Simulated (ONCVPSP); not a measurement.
**At, ONCV: configuration errors across variants**

```json
{
 "Element": "At (Z = 85)",
 "Generator": "ONCVPSP 4.0.1",
 "Type": "optimised norm-conserving Vanderbilt (ONCV)",
 "Functional": "LDA (Perdew-Zunger)",
 "Relativity": "fully relativistic",
 "Frozen core": "[Xe] 4f14",
 "Valence charge": "17",
 "Reference configuration": "5d10 6s2 6p4 (charge +1)",
 "Partial waves": "6s: rc 1.60 bohr, ncon 4, nbas 8, qcut 3.1 1/bohr, 2 projectors, debl 0.8 Ha; 6p: rc 2.20 bohr, ncon 5, nbas 9, qcut 3.3 1/bohr, 3 projectors, debl 3.4 Ha; 5d: rc 1.30 bohr, ncon 3, nbas 8, qcut 12.2 1/bohr, 2 projectors, debl 2.1 Ha",
 "Local potential": "polynomial inside 1.15 bohr (lpopt 4, dvloc0 0 Ha)",
 "Core correction": "Teter function, fcfact 5.75, rcfact 1.5"
}
```

Open shells are filled in proportion to 2j + 1.

In the s channel the program set the typed energies aside and used -1.030, 0.250 Ha.

All-electron excitation energies from the reference (eV): (1) 5d10 6s2 6p5 -10.915; (2) 5d10 6s2 6p3 19.201; (3) 5d10 6s2 6p2 47.427; (4) 5d10 6s2 6p4.5 -6.439.

A true bound ghost makes a file unfit for plane-wave use even where its test errors are small: the radial tests pick states by their node count and pass the ghost by.

Errors AE − PS in meV (a dash: test not solved or not reliable):

| change | (1) | (2) | (3) | (4) | bound ghosts | GHOST(+) flags above zero |
| --- | --- | --- | --- | --- | --- | --- |
| base | +0.3 | +0.2 | +1.1 | +0.1 | s | p3/2, p1/2 |
| core correction Teter function, fcfact 5.75, rcfact 0.92 | +0.6 | +1.5 | +8.6 | +0.2 | s | p3/2, p1/2 |
| core correction Teter function, fcfact 5.75, rcfact 1.18 | +0.7 | +1.4 | +8.3 | +0.3 | s | p3/2, p1/2 |
| core correction Teter function, fcfact 5.75, rcfact 1.32 | +0.6 | +1.2 | +7.1 | +0.2 | s | p3/2, p1/2 |
| core correction Teter function, fcfact 5.75, rcfact 1.42 | +0.4 | +0.8 | +4.8 | +0.1 | s | p3/2, p1/2 |
| core correction Teter function, fcfact 5.75, rcfact 1.54 | 0.0 | -0.2 | -1.6 | +0.1 | s | p3/2, p1/2 |
| core correction Teter function, fcfact 5.75, rcfact 1.66 | -0.8 | -2.5 | -15 | -0.2 | s | p3/2, p1/2 |
| core correction Teter function, fcfact 5.75, rcfact 1.8 | -3.1 | -7.8 | -44 | -1.0 | s | p3/2, p1/2 |
| core correction Teter function, fcfact 5.75, rcfact 1.92 | -6.3 | -15 | -84 | -2.0 | s | p3/2, p1/2 |
| core correction Teter function, fcfact 5.75, rcfact 2.02 | -10 | -23 | -128 | -3.2 | s | p3/2, p1/2 |

Problem. Give the same row for: core correction Teter function, fcfact 5.75, rcfact 1.06.

Solution. +0.6, +1.4, +8.5, +0.2; bound ghosts: s; GHOST(+) flags above zero: p3/2, p1/2.

Run times: 10 timed runs behind this took 6.2 to 6.3 s of wall time each (median 6.3 s), on one thread (processor not recorded).
